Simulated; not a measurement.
Calculation: frozen-core CCSD(T)/cc-pVDZ // B3LYP-D3(BJ)/def2-SVP. The restricted HF reference is unstable towards unrestricted orbitals.

Input:
```yaml
crystal:
  periodic: [false, false, false]
  atoms:
    - { symbol: C, position_ang: [3.305913, 0.362348, -0.715012] }
    - { symbol: C, position_ang: [2.842628, -0.581744, 0.201907] }
    - { symbol: C, position_ang: [1.468697, -0.72897, 0.384456] }
    - { symbol: C, position_ang: [0.587246, 0.076517, -0.358514] }
    - { symbol: C, position_ang: [-0.892106, -0.024106, -0.217819] }
    - { symbol: C, position_ang: [-1.72661, 0.812833, -0.975132] }
    - { symbol: C, position_ang: [-3.110044, 0.706736, -0.831805] }
    - { symbol: N, position_ang: [-3.707776, -0.156087, -0.004294] }
    - { symbol: C, position_ang: [-2.916663, -0.952916, 0.717047] }
    - { symbol: C, position_ang: [-1.52179, -0.929508, 0.650333] }
    - { symbol: N, position_ang: [1.04465, 0.982399, -1.23787] }
    - { symbol: C, position_ang: [2.356178, 1.119223, -1.408976] }
    - { symbol: H, position_ang: [4.372894, 0.512553, -0.890946] }
    - { symbol: H, position_ang: [3.542276, -1.198933, 0.770695] }
    - { symbol: H, position_ang: [1.091177, -1.461613, 1.097409] }
    - { symbol: H, position_ang: [-1.277096, 1.529588, -1.662022] }
    - { symbol: H, position_ang: [-3.769367, 1.356494, -1.419179] }
    - { symbol: H, position_ang: [-3.415309, -1.658202, 1.392441] }
    - { symbol: H, position_ang: [-0.951541, -1.617829, 1.275286] }
    - { symbol: H, position_ang: [2.677195, 1.872652, -2.137935] }
basis:
  gaussian: { orbitals: cc-pVDZ }
correlation:
  method: ccsd_t
```

Output:

```
Functional definition: HF
1938 factors; integrals over basis functions are off by at most 9.3e-4 eV
mean field evaluation 1: about -13389.4583 eV, gradient 4.1e1 eV
mean field evaluation 2: about -13390.0963 eV, gradient 4.1e1 eV
mean field evaluation 4: about -13395.4090 eV, gradient 7.0e0 eV
mean field evaluation 8: about -13395.5395 eV, gradient 4.0e-1 eV
mean field evaluation 16: about -13394.7631 eV, gradient 6.8e0 eV
mean field -13395.54068768 eV, -492.2770404487 hartree, gradient 8.0e-6 eV, S^2 0.000000; 0 other end points of the search recorded, 0 dependent functions left out; unrestricted orbitals would lower it
12 core orbitals not correlated
reference -13395.54068768 eV, -492.2770404487 hartree; 29, 29 occupied and 167, 167 virtual orbitals, 1938 factors
second order -43.84483335 eV of doubles, -0.00000000 eV of singles
cycle   1  -43.56023741 eV  change    2.8e-1 eV  update   1.7e-1
cycle   2  -44.88816406 eV  change    -1.3e0 eV  update   5.6e-2
cycle   3  -45.19544670 eV  change   -3.1e-1 eV  update   2.5e-2
cycle   4  -45.19639126 eV  change   -9.4e-4 eV  update   7.7e-3
cycle   5  -45.19856971 eV  change   -2.2e-3 eV  update   3.7e-3
cycle   6  -45.20046236 eV  change   -1.9e-3 eV  update   1.1e-3
cycle   7  -45.19990215 eV  change    5.6e-4 eV  update   3.9e-4
cycle   8  -45.19978296 eV  change    1.2e-4 eV  update   1.6e-4
cycle   9  -45.19980751 eV  change   -2.5e-5 eV  update   6.0e-5
perturbative correction -2.12673986 eV, -0.0781562483 hartree
Total energy: -13442.86723505 eV, -494.0162589853 hartree
```

Cost: roughly 15 core-minutes.
